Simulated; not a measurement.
The gradient vanishes at this geometry of CH5NSi, reached from a start meant as CH5NSi.

```xyz
8

C      1.3089    -0.0069     0.0590
N      0.0801    -0.4298     0.1956
Si    -1.5026    -0.0488    -0.6751
H      2.1465    -0.5591     0.4859
H      1.4897     0.8960    -0.5245
H     -1.2092     1.4230    -0.9207
H      0.0005    -1.2752     0.7702
H     -2.3140     0.0007     0.6097
```
Charge 0, spin multiplicity 1.

Question: A frequency calculation with PBE-D3(BJ)/def2-TZVP, restricted as run follows. What does it show?

Answer: Minimum. Vibrational wavenumbers (cm⁻¹): 218, 326, 437, 517, 704, 739, 836, 886, 952, 1093, 1368, 1400 (the lowest ones). The finite-difference Hessian keeps the D3 coordination weights fixed. Another start of this set ends 0.93 eV lower at this level (the intended structure, SMILES C=N[SiH3]; Cs).
